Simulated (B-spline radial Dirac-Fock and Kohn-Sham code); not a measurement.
## Binding energies of Cf⁷⁷⁺

System: the Cf⁷⁷⁺ ion in the configuration [Ar] 3d3; nuclear rms radius 5.8435 fm (A = 251).

Level of theory: Dirac-Fock (average of configuration) total-energy differences with a finite nucleus, the Breit interaction including its frequency dependence, and self-energy and vacuum-polarisation corrections; a B-spline atomic structure program. No correlation. Energies are counted from the vacuum level.

All terms are in eV, carry their sign (relaxation lowers the binding energy) and add up to the binding energy; ⟨r⟩ is the mean radius of the orbital in the initial state.

| subshell | −ε (Koopmans) | relaxation | Breit | self-energy | vacuum polarisation | binding energy | ⟨r⟩ (bohr) |
| --- | --- | --- | --- | --- | --- | --- | --- |
| 1s | 142538.5 | -49.15 | -600.12 | -444.56 | 122.25 | 141566.9 | 0.012 |
| 2s | 32593.9 | -13.17 | -77.44 | -77.30 | 20.69 | 32446.7 | 0.051 |
| 2p1/2 | 31741.5 | -17.47 | -125.61 | -9.86 | 3.15 | 31591.7 | 0.041 |
| 2p3/2 | 26402.9 | -12.56 | -62.01 | -7.72 | -0.51 | 26320.1 | 0.052 |
| 3s | 12527.6 | -1.83 | -18.63 | -20.07 | 5.38 | 12492.4 | 0.128 |
| 3p1/2 | 12171.6 | -2.39 | -30.18 | -3.37 | 0.96 | 12136.6 | 0.119 |
| 3p3/2 | 10776.4 | -1.64 | -14.76 | -2.62 | -0.13 | 10757.2 | 0.136 |
| 3d | 10185.0 | -2.22 | -9.45 | 0.33 | -0.15 | 10173.5 | 0.121 |

For the deepest level, K (1s), the Breit terms make up -0.424 % of the binding energy, QED -0.228 % and orbital relaxation -0.035 %.

Spin-orbit splittings: 2p 5271.7 eV, 3p 1379.4 eV.

Going to the tabulated ground configuration of the next ion removes an electron from M4,5 (3d), computed at 10173.5 eV. NIST lists 10330 ± 120 eV as the ionisation energy of this species (theoretical), +156.49 eV from the computed value. Where a p, d or f shell is open in either ion the computed value averages over both j values and all terms, while the table refers to the lowest levels; that difference holds spin-orbit splitting (largest in heavy or highly charged ions), term energies where several electrons share open shells, and correlation, and it can reach 10 % or more.
